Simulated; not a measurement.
`B[SiH2]C(F)Cl` + NH₃ → `B[SiH2]N` + `FCCl`  (ligand exchange at the Si–C bond)

Program: an electronic-structure code. Geometries: PBE0-D4/def2-TZVP. ΔE: electronic, gas phase. CCSD(T)/CBS adds triple-zeta CCSD(T) − MP2 to the extrapolated MP2 energy (def2 sets, frozen cores). This one scheme is used for every species. DFT in def2-TZVPP. B3LYP here is the variant with VWN-RPA as its local correlation; programs differ in this. Each species was taken in one conformer, which may not be the lowest.

Q: Is it downhill or uphill in electronic energy at CCSD(T)/CBS, and by how much? (An estimate is asked.)

A: The calculation gave: Downhill: ΔE = -0.61 eV.

Q: What do these levels give: PBE-D4, PBE0-D4, ωB97X-V, B2PLYP, PBE, B3LYP, HF/def2-TZVPP, SCS-MP2/def2-TZVPP, SCS-MP2/def2-QZVPP, HF/CBS(def2), MP2/CBS(def2), CCSD/CBS(def2)? (Estimate.)

A: Computed: PBE-D4 -0.54, PBE0-D4 -0.60, ωB97X-V -0.62, B2PLYP -0.66, PBE -0.57, B3LYP -0.67, HF/def2-TZVPP -0.81, SCS-MP2/def2-TZVPP -0.67, SCS-MP2/def2-QZVPP -0.66, HF/CBS(def2) -0.82, MP2/CBS(def2) -0.63, CCSD/CBS(def2) -0.64 eV.

Largest T1 diagnostic among the species: 0.012.

The D4 term adds +0.05 eV with B3LYP and +0.03 eV with PBE0; it sums over pairs of atoms, weighted by their polarisabilities, and B3LYP, whose exchange is more repulsive, gets the larger term. In def2-TZVPP, CCSD(T) changes the Hartree–Fock value by +0.20 eV (the triples alone add +0.03 eV) and MP2 changes it by +0.17 eV.

Wall-clock times of runs on species here (4 to 10 atoms): PBE0-D4/def2-TZVPP single point (4 runs), 0.46 to 3.1 s each; wB97X-V/def2-TZVPP single point (4 runs), 1.7 to 8 s each; MP2/def2-QZVPP single point (2 runs), 15 to 20 s each; PBE0-D4/def2-TZVP relaxation (3 runs), 2.4 to 55 s each. They ran on 2 to 4 threads of various AMD EPYC and Arm Neoverse processors. The hosts were shared with other jobs. The program was a development build.
